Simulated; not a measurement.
Results of a calculation; reference values are marked as such.
Ionisation ladder of palladium, from Pd to Pd21+. Each ion is in the ground configuration listed by NIST, and IE = E(next ion) - E(this ion). Level of theory: scalar-relativistic Kohn-Sham, PBE, spin-polarised, spherical densities, finite nucleus; open shells are filled with parallel spins first (spin-orbit coupling, left out, can overturn this in heavy ions); Fermi nuclear charge, rms radius 4.5318 fm (a radial shooting solver on a logarithmic mesh with Libxc functionals).

Pd: configuration [Kr] 4d10; E (hartree) -5045.79436; IE, Delta-SCF (eV) 8.949; IE, NIST (eV) 8.337; kind exp.; error (eV) +0.612
Pd+: configuration [Kr] 4d9; E (hartree) -5045.46550; IE, Delta-SCF (eV) 20.252; IE, NIST (eV) 19.4; kind semi-emp.; error (eV) +0.822
Pd2+: configuration [Kr] 4d8; E (hartree) -5044.72125; IE, Delta-SCF (eV) 33.285; IE, NIST (eV) 32.930; kind semi-emp.; error (eV) +0.355
Pd3+: configuration [Kr] 4d7; E (hartree) -5043.49806; IE, Delta-SCF (eV) 47.636; IE, NIST (eV) 46; kind theory; error (eV) +1.636
Pd4+: configuration [Kr] 4d6; E (hartree) -5041.74748; IE, Delta-SCF (eV) 63.044; IE, NIST (eV) 61; kind theory; error (eV) +2.044
Pd5+: configuration [Kr] 4d5; E (hartree) -5039.43066; IE, Delta-SCF (eV) 84.657; IE, NIST (eV) 84; kind theory; error (eV) +0.557
Pd6+: configuration [Kr] 4d4; E (hartree) -5036.31958; IE, Delta-SCF (eV) 102.67; IE, NIST (eV) 101; kind theory; error (eV) +1.7
Pd7+: configuration [Kr] 4d3; E (hartree) -5032.54652; IE, Delta-SCF (eV) 121.47; IE, NIST (eV) 120; kind theory; error (eV) +1.5
Pd8+: configuration [Kr] 4d2; E (hartree) -5028.08246; IE, Delta-SCF (eV) 140.99; IE, NIST (eV) 141; kind theory; error (eV) 0.0
Pd9+: configuration [Kr] 4d1; E (hartree) -5022.90129; IE, Delta-SCF (eV) 161.13; IE, NIST (eV) 160; kind theory; error (eV) +1.2
Pd10+: configuration [Kr]; E (hartree) -5016.97979; IE, Delta-SCF (eV) 240.14; IE, NIST (eV) 238.6; kind semi-emp.; error (eV) +1.6
Pd11+: configuration [Ar] 3d10 4s2 4p5; E (hartree) -5008.15492; IE, Delta-SCF (eV) 263.09; IE, NIST (eV) 260; kind theory; error (eV) +3.1
Pd12+: configuration [Ar] 3d10 4s2 4p4; E (hartree) -4998.48655; IE, Delta-SCF (eV) 286.07; IE, NIST (eV) 286; kind theory; error (eV) +0.1
Pd13+: configuration [Ar] 3d10 4s2 4p3; E (hartree) -4987.97351; IE, Delta-SCF (eV) 316.65; IE, NIST (eV) 311; kind theory; error (eV) +5.6
Pd14+: configuration [Ar] 3d10 4s2 4p2; E (hartree) -4976.33687; IE, Delta-SCF (eV) 341.22; IE, NIST (eV) 342; kind theory; error (eV) -0.8
Pd15+: configuration [Ar] 3d10 4s2 4p1; E (hartree) -4963.79730; IE, Delta-SCF (eV) 365.72; IE, NIST (eV) 369.1; kind semi-emp.; error (eV) -3.4
Pd16+: configuration [Ar] 3d10 4s2; E (hartree) -4950.35717; IE, Delta-SCF (eV) 431.62; IE, NIST (eV) 427; kind theory; error (eV) +4.6
Pd17+: configuration [Ar] 3d10 4s1; E (hartree) -4934.49547; IE, Delta-SCF (eV) 460.63; IE, NIST (eV) 457.5; kind semi-emp.; error (eV) +3.1
Pd18+: configuration [Ar] 3d10; E (hartree) -4917.56767; IE, Delta-SCF (eV) 812.56; IE, NIST (eV) 810; kind theory; error (eV) +2.6
Pd19+: configuration [Ar] 3d9; E (hartree) -4887.70677; IE, Delta-SCF (eV) 873.70; IE, NIST (eV) 869; kind theory; error (eV) +4.7
Pd20+: configuration [Ar] 3d8; E (hartree) -4855.59871; IE, Delta-SCF (eV) 936.18; IE, NIST (eV) 933; kind theory; error (eV) +3.2
Pd21+: configuration [Ar] 3d7; E (hartree) -4821.19466; IE, Delta-SCF (eV) 999.89; IE, NIST (eV) 1000; kind theory; error (eV) -0.1

Reference values: NIST Atomic Spectra Database (exp. = measured, semi-emp. = semi-empirical, theory = theoretical value adopted there). Errors are taken from the NIST values before rounding. The ionisation energy per charge of the ion left behind rises most, in proportion, at Pd18+ ([Ar] 3d10), from 25.590 to 42.766 eV. Against the entries that are not theoretical the mean signed error is +2.2 % and the largest +7.3 %. Open shells are spherical and high-spin; term and fine-structure splittings are not resolved.

Time and hardware: 23 timed runs behind this took 0.13 to 3.7 s of wall time each (median 0.17 s), on one thread (processor not recorded).
